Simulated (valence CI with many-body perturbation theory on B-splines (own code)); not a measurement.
Hyperfine factors and g values of No⁶¹⁺

Level of theory: valence CI with perturbative core correlation (CI+MBPT): five valence electrons over a frozen Dirac-Fock core [Kr], radial functions for each j: 7 s, 7 p, 8 d, 6 f, 4 g, 1 h, with the one-electron correlation potential Σ1 (screened to all orders), the two-electron term Σ2, the three-electron term Σ3, Breit, model QED; selected single and double excitations, second order for the rest, scaled by the run's own slope (own B-spline code, finite nucleus).

No measured spectrum was set against this ion. As an estimate, large intervals hold to a few tenths of a per cent, small ones and those within an open d or f shell to about a per cent. Excitations out of the core, of the other parity, are not computed and may begin above about 218 eV (a cautious bound); beyond it only levels of the ground parity were kept, without lifetimes.

A/g_I is the dipole constant over the nuclear g factor μ/I (μ in nuclear magnetons, uniformly magnetised nucleus), B/Q the quadrupole constant per barn. Both hold the static response of the core; the bare values leave it out. Large factors of s and p1/2 electrons are usually good to 5 to 10 %; those of open d and f shells near neutrality can be off by tens of per cent, and small factors of p3/2, d and f electrons come from cancelling terms and can be off by a factor of two or in sign, in half-filled shells by more. B is blank for J = 1/2, where it vanishes, and for nearly pure S terms. Energies count from the lowest level.

Levels are named by their leading jj configuration (3d3/2^4 stands for four electrons in 3d with j = 3/2), which in mixed levels can hold well under half, so a name can repeat and another be missing. Letters in brackets count levels of one name in rising energy.

```csv
Level,E (× 10³ cm⁻¹),g,A/g_I (MHz),A/g_I bare,B/Q (MHz/b),B/Q bare
(4d3/2^4 4d5/2) J=5/2,0.00,1.223,34200,36100,77100,73900
(4d3/2^3 4d5/2^2) J=5/2 [a],720.25,1.316,17300,19900,23100,21800
(4d3/2^3 4d5/2^2) J=7/2 [a],775.43,1.169,38500,39900,89800,86800
(4d3/2^3 4d5/2^2) J=3/2 [a],784.87,1.108,53600,54600,68300,66000
(4d3/2^3 4d5/2^2) J=11/2,786.43,1.088,53400,54100,-14700,-15100
(4d3/2^3 4d5/2^2) J=9/2,812.30,1.126,46700,47800,85900,82800
(4d3/2^3 4d5/2^2) J=5/2 [b],832.04,1.118,48500,49600,-9070,-8620
(4d3/2^3 4d5/2^2) J=7/2 [b],850.95,1.053,59600,60100,-101000,-97900
(4d3/2^3 4d5/2^2) J=1/2,856.42,1.693,-35200,-29400,,
(4d3/2^3 4d5/2^2) J=3/2 [b],945.94,0.811,96400,95000,-97200,-94000
(4d3/2^2 4d5/2^3) J=5/2 [a],1488.4,1.345,8710,11400,2510,2450
(4d3/2^2 4d5/2^3) J=7/2 [a],1534.8,1.208,32600,34300,-1430,-1390
(4d3/2^2 4d5/2^3) J=11/2,1540.7,1.094,51400,52200,618,631
(4d3/2^2 4d5/2^3) J=9/2 [a],1548.4,1.142,43600,44700,-3970,-3850
(4d3/2^2 4d5/2^3) J=13/2,1569.6,1.067,56000,56600,-18.2,13.0
(4d3/2^2 4d5/2^3) J=1/2 [a],1570.0,0.403,167000,162000,,
(4d3/2^2 4d5/2^3) J=3/2 [a],1579.6,1.155,42000,43200,98.9,40.1
(4d3/2^2 4d5/2^3) J=5/2 [b],1583.0,1.019,63900,64000,-4060,-3870
(4d3/2^2 4d5/2^3) J=9/2 [b],1612.7,1.101,50400,51200,853,829
(4d3/2^2 4d5/2^3) J=7/2 [b],1623.2,0.982,70100,70000,-2320,-2230
(4d3/2^2 4d5/2^3) J=3/2 [b],1630.3,0.866,88800,87800,4460,4400
(4d3/2^2 4d5/2^3) J=5/2 [c],1630.8,1.052,58400,58800,3100,2920
(4d3/2^2 4d5/2^3) J=1/2 [b],1662.6,1.733,-52100,-46400,,
(4d3/2^2 4d5/2^3) J=7/2 [c],1666.6,1.026,63000,63200,2030,1950
(4d3/2^2 4d5/2^3) J=9/2 [c],1708.8,1.102,50200,51100,11300,11000
(4d3/2^2 4d5/2^3) J=3/2 [c],1776.9,1.177,38100,39600,-9880,-9610
(4d3/2^2 4d5/2^3) J=5/2 [d],1802.3,1.175,38300,39700,8630,8390
(4d3/2 4d5/2^4) J=5/2 [a],2315.1,1.267,19800,21800,-26600,-25300
(4d3/2 4d5/2^4) J=7/2 [a],2364.1,1.178,37900,39300,-95000,-91800
(4d3/2 4d5/2^4) J=11/2,2375.5,1.075,54000,54600,14300,14700
(4d3/2 4d5/2^4) J=3/2 [a],2375.9,1.035,56800,57000,-69800,-67300
(4d3/2 4d5/2^4) J=9/2,2404.9,1.117,47100,48100,-94000,-90700
(4d3/2 4d5/2^4) J=5/2 [b],2426.5,1.109,48400,49300,14300,13700
(4d3/2 4d5/2^4) J=7/2 [b],2443.1,1.028,61100,61300,108000,105000
(4d3/2 4d5/2^4) J=1/2,2466.6,1.469,-26500,-23300,,
(4d3/2 4d5/2^4) J=3/2 [b],2551.6,0.843,95200,94100,104000,101000
(4d5/2^5) J=5/2,3183.0,1.169,36300,37600,-88700,-85200
```

The run behind this needed 4.6 min of wall time on one thread of Intel Xeon at 2.3 GHz. The host was shared with other jobs, which can slow a run.
